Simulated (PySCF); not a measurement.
# NMR parameters of In(THT)H3

In(THT)H3, C4H11InS, point group C1.

Bonds: In1-S2, S2-C3, S2-C6, C3-C4, C4-C5, C5-C6. In1 carries H15, H16, H17; C3 carries H7, H8; C4 carries H9, H10; C5 carries H11, H12; C6 carries H13, H14.

GIAO calculations in PySCF 2.14 on the PBE0-D3(BJ)/def2-SVP structure: isolated species, scalar relativity only through the core potential, equivalent atoms averaged; basis pcSseg-1 (def2-TZVP on In).

Task: Give the isotropic shieldings (ppm) with KT2, PBE0.

Result: 
| atoms | environment | KT2 | PBE0 |
| --- | --- | --- | --- |
| S2 | sulfur bonded to 2 C, In | 523 | 528 |
| C3/C6 | carbon bonded to C, S, 2 H | 139.5 | 142.7 |
| C4/C5 | carbon bonded to 2 C, 2 H | 148.5 | 151.5 |
| H15/H16/H17 | hydrogen on a In bonded to S | 25.88 | 26.19 |
| H7/H8/H13/H14 | hydrogen on a carbon bonded to C, S | 28.21 | 28.41 |
| H9/H10/H11/H12 | hydrogen on a carbon bonded to 2 C | 29.18 | 29.37 |
| HOMO–LUMO gap (eV) | – | 5.22 | 7.15 |

Task: And the chemical shifts, against references computed in the same way?

Result: 
| atoms | nucleus, reference | KT2 | PBE0 |
| --- | --- | --- | --- |
| S2 | 33S, CS2 | -4 | -32 |
| C3/C6 | 13C, TMS | 43.7 | 41.7 |
| C4/C5 | 13C, TMS | 34.7 | 32.9 |
| H15/H16/H17 | 1H, TMS | 5.30 | 5.08 |
| H7/H8/H13/H14 | 1H, TMS | 2.97 | 2.86 |
| H9/H10/H11/H12 | 1H, TMS | 2.00 | 1.90 |

Task: Which part of the shielding of S2 depends on the functional?

Result: Diamagnetic: KT2 1060, PBE0 1058 ppm; paramagnetic: KT2 -537, PBE0 -530 ppm.

In is described by an effective core potential, so it has no shielding of its own here; spin–orbit effects on the atoms bonded to it, which can be large, are absent, and the values of these neighbours are rough.

Wall times with 17 atoms in the input: PBE0/pcSseg-1 In:def2-TZVP NMR shielding, 54 s; KT2/pcSseg-1 In:def2-TZVP NMR shielding, 55 s. They ran on one thread of Arm Neoverse V1. The times give a sense of scale, and aren't a controlled comparison. The hosts were shared with other jobs.
